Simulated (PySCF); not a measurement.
**Ionisation energy of Mt⁸⁰⁺ by level of theory**

Mt⁸⁰⁺ [Ar] 3d10 4s1 (2S) → Mt⁸¹⁺ [Ar] 3d10 (1S), as a difference of total energies. Computed with PySCF 2.14 in an even-tempered Gaussian basis (17 s from 16 bohr⁻², ratio 2.5; 14 p from 21 bohr⁻², ratio 2.5; 7 d from 37 bohr⁻², ratio 2.5; 4 f from 91 bohr⁻², ratio 2.7; 4 g from 140 bohr⁻², ratio 2.7), with scalar relativity by spin-free X2C-1e. Correlated levels: outer shells: [Ne] frozen; virtual orbitals above 40 to 60 times the deepest correlated orbital energy dropped. The calculations carry no spin-orbit coupling.

```tsv
method	ionisation energy (eV)
UHF	7539.9
LDA	7552.7
PBE	7556.3
PBE0	7552.4
r2SCAN	7545.5
TPSSh	7550.6
M06-L	7540.0
MP2 (outer shells)	7541.7
SCS-MP2 (outer shells)	7541.4
```

Breit and QED terms and the two-electron picture change are absent.

For comparison: 7550 ± 150 eV (theoretical estimate listed by NIST; NIST Atomic Spectra Database, ionization energies).
